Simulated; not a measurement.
Cu(amdMe)(CNtBu) (C₉H₁₈CuN₃), relaxed as a singlet with RKS PBE-D4/def2-SVP, starting from the GFN2-xTB geometry. Force threshold 0.03 eV/Å.

Start:

```xyz
31

Cu   -0.4272    0.5877    0.4809
N    -1.4971    0.9185    2.1018
C    -2.0508    0.3451    3.2960
C    -1.6500    2.1907    1.7799
C    -2.4123    3.1948    2.5911
N    -1.0240    2.4578    0.6474
C    -0.9965    3.7697    0.0651
H    -1.7233    0.8796    4.1975
H    -1.7158   -0.6890    3.3725
H    -3.1496    0.3457    3.2813
H    -1.7376    3.6863    3.2929
H    -3.2042    2.7090    3.1561
H    -2.8491    3.9534    1.9454
H    -0.3594    3.7448   -0.8188
H    -0.5919    4.5174    0.7596
H    -1.9965    4.1028   -0.2462
C     0.4564   -0.5909   -0.4778
N     1.0386   -1.3755   -1.1173
C     1.7333   -2.3229   -1.8916
C     1.5907   -1.9318   -3.3659
C     3.2034   -2.2975   -1.4625
C     1.1147   -3.6999   -1.6308
H     1.9988   -0.9383   -3.5350
H     2.1258   -2.6425   -3.9897
H     0.5432   -1.9280   -3.6565
H     3.7683   -3.0235   -2.0409
H     3.2937   -2.5418   -0.4069
H     3.6285   -1.3101   -1.6259
H     0.0636   -3.7008   -1.9083
H     1.1933   -3.9565   -0.5772
H     1.6333   -4.4544   -2.2161
```

Q: Estimate the energy that the relaxation releases and the steps that it takes.

A: 6.6 kcal/mol, in 6 steps; 31 s on 2 threads of AMD EPYC 7R13 on a shared host and a share (18 GiB) of an NVIDIA H100 80GB HBM3. No frequencies were taken in this run, so the end may be a saddle point.

Q: Does the start keep its bonding?

A: By distances, no bond broke or formed. The bond that changes most is Cu1–N2, from 1.97 to 2.05 Å (atoms count from 1).

Q: Predict the relaxed structure.

A: 
```xyz
31

Cu   -0.426    0.586    0.480
N    -1.538    0.941    2.159
C    -2.107    0.390    3.356
C    -1.678    2.224    1.807
C    -2.442    3.239    2.628
N    -1.051    2.524    0.663
C    -1.043    3.843    0.098
H    -1.763    0.892    4.295
H    -1.818   -0.677    3.446
H    -3.227    0.414    3.380
H    -1.760    3.750    3.340
H    -3.244    2.762    3.223
H    -2.893    4.021    1.988
H    -0.432    3.847   -0.827
H    -0.605    4.623    0.771
H    -2.058    4.219   -0.195
C     0.474   -0.614   -0.497
N     1.068   -1.413   -1.147
C     1.777   -2.378   -1.936
C     1.637   -1.989   -3.422
C     3.257   -2.354   -1.505
C     1.158   -3.767   -1.677
H     2.062   -0.983   -3.605
H     2.177   -2.721   -4.054
H     0.572   -1.979   -3.725
H     3.831   -3.092   -2.100
H     3.358   -2.611   -0.432
H     3.697   -1.351   -1.669
H     0.088   -3.777   -1.961
H     1.239   -4.038   -0.607
H     1.689   -4.532   -2.277
```
Bond lengths: 6 × C–N 1.19 to 1.44 Å; 4 × C–C 1.51 to 1.54 Å; 2 × Cu–N 2.05 Å; 1 × C–Cu 1.79 Å; 18 × C–H 1.11 to 1.12 Å.
